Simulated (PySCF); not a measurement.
**ThC at r²SCAN**

Computed with r²SCAN; Th ANO-RCC-VDZP, C ANO-RCC-VDZP; spin-free X2C with a Gaussian nucleus (PySCF 2.14).

```
state                                           : triplet, about 0.3 electrons in the 5f shell (Mulliken)
bond length                                     : 1.985 Å
harmonic wavenumber                             : 849 cm⁻¹
force constant                                  : 4.84 mdyn/Å
rotational constant Be                          : 0.3750 cm⁻¹
anharmonicity ωexe                              : 2.90 cm⁻¹
vibration–rotation constant αe                  : 0.00174 cm⁻¹
well depth De to Th (6d2 7s2) + C               : 497 kJ/mol
dissociation energy D0                          : 492 kJ/mol
bond order (Mayer)                              : 3.19
dipole moment (positive dipole means Th(−)C(+)) : -4.75 D
```

These are scalar-relativistic numbers at best; spin–orbit coupling would shift them, the dissociation energy most. With d or f electrons several states lie close, and the lowest PBE0 determinant need not be the measured ground state.
